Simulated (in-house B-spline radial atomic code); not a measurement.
The outermost shell (largest non-relativistic mean radius) with and without relativity; Dirac values are averaged over j. Computed with an all-electron radial atomic-structure program (B-spline basis): non-relativistic Hartree-Fock and Dirac-Hartree-Fock, averages of the configuration (point nuclei without relativity, finite nuclei with it).

```tsv
ion	configuration	outermost shell	radius non-relativistic (bohr)	radius Dirac (bohr)	radius change (%)	level non-relativistic (eV)	level Dirac (eV)	spin-orbit splitting (eV)
Be2+	1s2	1s	0.41414	0.41404	-0.024894	-154.210	-154.24	-
Al2+	[Ne] 3s1	3s	2.2362	2.2321	-0.18522	-28.056	-28.107	-
Mn2+	[Ar] 3d5	3d	1.1216	1.1268	0.46312	-32.906	-32.683	0.12193
Se2+	[Ar] 3d10 4s2 4p2	?	?	?	?	?	?	?
Pm2+	[Xe] 4f5	?	?	?	?	?	?	?
Hg2+	[Xe] 4f14 5d10	5d	1.4066	1.427	1.4539	-36.538	-35.253	2.0836
Pb2+	[Xe] 4f14 5d10 6s2	6s	2.5062	2.2338	-10.869	-26.317	-30.173	-
Rn2+	[Xe] 4f14 5d10 6s2 6p4	6p	2.3275	2.2472	-3.4505	-28.838	-29.581	4.701
Ac2+	[Rn] 7s1	7s	4.2264	3.8486	-8.9403	-15.155	-16.677	-
No2+	[Rn] 5f14	6p	1.6898	1.5377	-9.001	-42.476	-49.247	18.584
Sg2+	[Rn] 5f14 6d3 7s1	7s	3.3598	2.7435	-18.341	-19.252	-24.379	-
Bh2+	[Rn] 5f14 6d4 7s1	?	?	?	?	?	?	?
Hs2+	[Rn] 5f14 6d5 7s1	7s	3.2016	2.5556	-20.175	-20.279	-26.69	-
```

(1) Fill in the row of Se2+.

(2) Fill in the row of Pm2+.

(3) Fill in the row of Bh2+.

Results:

(1) outermost shell: 4p; radius non-relativistic (bohr): 2.0139; radius Dirac (bohr): 2.0054; radius change (%): -0.42343; level non-relativistic (eV): -30.512; level Dirac (eV): -30.56; spin-orbit splitting (eV): 0.49565.

(2) outermost shell: 5p; radius non-relativistic (bohr): 1.7357; radius Dirac (bohr): 1.6947; radius change (%): -2.3615; level non-relativistic (eV): -40.288; level Dirac (eV): -41.338; spin-orbit splitting (eV): 3.5231.

(3) outermost shell: 7s; radius non-relativistic (bohr): 3.2766; radius Dirac (bohr): 2.6455; radius change (%): -19.261; level non-relativistic (eV): -19.782; level Dirac (eV): -25.539.

Time and hardware: 26 timed runs behind this took 0.01 to 2.2 s of wall time each (median 0.27 s), on one thread (processor not recorded).
